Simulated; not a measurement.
Reaction (redistribution): `BNC` + `[NH2][Mg][Br]` → `CNBBr` + `[NH2][MgH]`

Isolated molecules relaxed with PBE0-D4/def2-TZVP; ΔE leaves out vibrations. CBS: MP2 limit from def2 TZ/QZ plus the TZ coupled-cluster correction, frozen cores. Functionals use def2-TZVPP. HSE06 is defined as in plane-wave codes. For Br, Mg outer-core shells are correlated without core-valence functions, which leaves a few kJ/mol of doubt a bond. Scalar relativity is left out up to krypton. One conformer a species, not always the lowest.

```tsv
level	ΔE (kcal/mol)
r2SCANh-D4	31.1
HSE06-D4	29.7
ωB97X-V	30.4
PBE-QIDH	31.0
PBE	28.6
CCSD/def2-SVP	32.0
HF/def2-TZVPP	35.4
HF/CBS(def2)	35.7
```

What does CCSD(T)/CBS give? (Estimate.)

The calculation gave: +31.0 kcal/mol. The listed levels differ from it by 0.1, -1.3, -0.6, 0.0, -2.4, 1.0, 4.4, 4.7 kcal/mol.

Largest T1 diagnostic among the species: 0.012.

From BLYP to BHLYP (50 % exact exchange), in def2-TZVPP and without D4, ΔE moves by +2.8 kcal/mol. Leaving LDA and LC-ωPBE aside and taking each functional with its dispersion term where it has one, the values, not all of them listed here, spread over 6.9 kcal/mol, from B97M-V to BHLYP-D4. LDA lies −2.4 kcal/mol from PBE without D4.

CCSD(T)/CBS has its own doubt, a few kJ/mol and more with outer-core shells, so smaller differences from it don't rank the levels.

Wall-clock times of runs on species here (5 to 9 atoms): BHLYP-D4/def2-TZVPP single point (4 runs), 0.8 to 2.4 s each; PBE0-D4/def2-TZVP vibrational analysis (4 runs), 17 to 95 s each. They ran on 2 to 4 threads of Arm Neoverse V2 (where recorded). Some hosts were shared, so the times are rough. The program was a development build.
